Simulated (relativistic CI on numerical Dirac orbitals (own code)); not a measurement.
What each ingredient does to the levels of Rf90+

Base calculation: Dirac-Coulomb-Breit CI, orbitals from a KLI potential per configuration, model QED, unscaled Slater integrals.

Configurations in the expansion (outside the closed core [Ne]): 3s2.3p2, 3s2.3p.3d, 3s.3p3, 3s2.3d2, 3p4, 3s.3p2.3d, 3p2.3d2, 3s.3p.3d2, 3p3.3d, 3s2.3d.4s, 3s2.3d.4p, 3s2.3p.4s, 3s2.3p.4p, 3s.3p.3d.4s, 3p3.4s, 3s2.3p.4d, 3s.3p.3d.4p, 3s2.3p.4f, 3p3.4p, 3s.3p2.4s, 3p2.3d.4s, 3s.3p2.4p, 3p2.3d.4p, 3s.3p2.4d, 3s2.4s2, 3s.3p2.4f, 3s2.3p.5s, 3s2.4s.4p, 3s2.3p.5p, 3s2.3p.5d, 3s2.4p2, 3s2.3p.5f, 3s2.3p.5g, 3s.3p.4s2, 3s.3p.4s.4p, 3s.3p2.5s. Levels of other configurations are missing.

The lowest level and the first level of each name with at least 55 % of one term (blank where a level has no safe partner in the second run):

| Level | Base (eV) | Shift (eV) |
| --- | --- | --- |
| 3s2.3p2 3P_0 | 0.00 | 0.00 |
| 3s2.3p2 3P_1 | 1968.52 | 0.00 |
| 3s2.3p2 1D_2 | 1981.02 | 0.00 |
| 3s2.3p.3d 3F°_2 | 2306.29 | -0.72 |
| 3s2.3p2 3P_2 | 3964.09 | +0.01 |
| 3s2.3p2 1S_0 | 3995.67 | +0.01 |
| 3s.3p3 3D°_3 | 4250.88 | +0.18 |
| 3s.3p3 3P°_0 | 4261.19 | -0.01 |
| 3s2.3p.3d 3P°_0 | 4356.50 | -0.49 |
| 3s.3p2.3d 5D_0 | 4547.93 | -0.45 |
| 3s2.3p.3d 3F°_4 | 4686.62 | -0.72 |
| 3s2.3p.3d 3D°_3 | 4732.73 | -0.72 |
| 3s2.3p.3d 1P°_1 | 4751.19 | -0.72 |
| 3s.3p2.3d 3G_5 | 4971.15 | -0.47 |

At this charge energies of transitions that change n are usually good to better than 1 %, and those within a shell (Δn = 0) to a few per cent.

Problem. One thing was changed in a second run, which moved the levels as shown. Which?
A. one mean potential for all configurations
B. QED terms removed
C. Breit term removed
D. configuration mixing switched off

Solution. A. One mean potential for all configurations. One potential for all configurations removes the relaxation of the orbitals, which moves whole configurations and changes the integrals a little.

LS names give the leading component of a level, which can be under half, so a name can repeat, a term be missing and a line seem to break the LS rules.

Time and hardware: of two timed runs behind this, the shorter took 2.5 s of wall time and the longer 3 s, on one thread (processor not recorded).
